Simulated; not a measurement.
Cost and result for the atomization energy of CH6InNSi (10 atoms, 9 bonds).

```xyz
10

Si    0.813    0.626   -0.766
C    -0.001    0.132    0.850
N    -1.096   -0.765    0.535
In   -1.407   -2.136   -1.031
H     2.167    1.226   -0.610
H    -0.054    1.558   -1.535
H     0.954   -0.619   -1.591
H    -0.342    1.055    1.342
H    -1.787   -0.772    1.277
H     0.751   -0.304    1.528
```

Charge 0, multiplicity 1. Correlated methods include outer-core shells of In, which these sets cover unevenly. In takes the def2 core potential. The bonds changed during the relaxation, so this is another structure than the one it started from. The structure was optimised at the PBE0-D4/def2-TZVP level. Program: an electronic-structure code. All runs use 4 threads of an Arm Neoverse V1 on a shared host. Times are those of one run each, without the atoms' runs, and a repeat can differ threefold. Electronic energies, without spin–orbit coupling; frozen cores. CCSD(T)/CBS adds CCSD(T) − MP2 in def2-TZVPP to the MP2 limit, and its time is that of the two runs behind it. T1 = 0.017. With those shells the extrapolation isn't a true limit.

CCSD(T)/CBS is a level of theory with its own doubt, some kJ/mol a heavy atom from the limit and from the frozen cores, so smaller differences don't rank the functionals.

```
                             level  functions  wall time  atomization (kcal/mol)  difference from CCSD(T)/CBS  per bond
            LDA (SPW92)/def2-TZVPP        238      1.4 s                   855.5                        100.4      11.2
              revPBE-D4/def2-TZVPP        238      2.3 s                   746.7                         -8.4      -0.9
                BLYP-D4/def2-TZVPP        238      2.5 s                   754.3                         -0.8      -0.1
               BHLYP-D4/def2-TZVPP        238      3.2 s                   735.6                        -19.5      -2.2
r2SCAN-D4/def2-TZVPP (with forces)        238      5.5 s                   750.1                         -5.0      -0.6
                  CCSD(T)/def2-SVP        102      5.5 s                   702.2                        -52.9      -5.9
               PBE-QIDH/def2-TZVPP        238      6.5 s                   742.5                        -12.6      -1.4
                ωB97X-V/def2-TZVPP        238        9 s                   756.8                          1.7       0.2
                 B97M-V/def2-TZVPP        238       11 s                   753.8                         -1.3      -0.1
  ωB97M-V/def2-TZVPP (with forces)        238       13 s                   753.8                         -1.3      -0.1
                    MP2/def2-QZVPP        446       22 s                   749.5                         -5.6      -0.6
                CCSD(T)/def2-TZVPP        238    2.4 min                   732.0                        -23.1      -2.6
                 CCSD(T)/CBS(def2)          –    2.8 min                   755.1                          0.0       0.0
```

In def2-TZVPP, CCSD(T) changes the Hartree–Fock value by +202.5 kcal/mol (the triples alone add +11.5 kcal/mol) and MP2 changes it by +206.2 kcal/mol; breaking electron pairs costs correlation energy, which Hartree–Fock lacks. From PBE to PBE0 (25 % exact exchange), in def2-TZVPP and without D4, the atomization energy moves by −11.7 kcal/mol: exact exchange takes away binding that semilocal exchange gives to molecules. Leaving LDA and LC-ωPBE aside and taking each functional with its dispersion term where it has one, the values, not all of them listed here, spread over 26.5 kcal/mol, from BHLYP-D4 to PBE-D4. LDA lies +99.8 kcal/mol from PBE without D4, its usual overbinding.

Spin–orbit coupling would lower the free In atoms strongly, and the atomization energy with them, by more than many differences here.
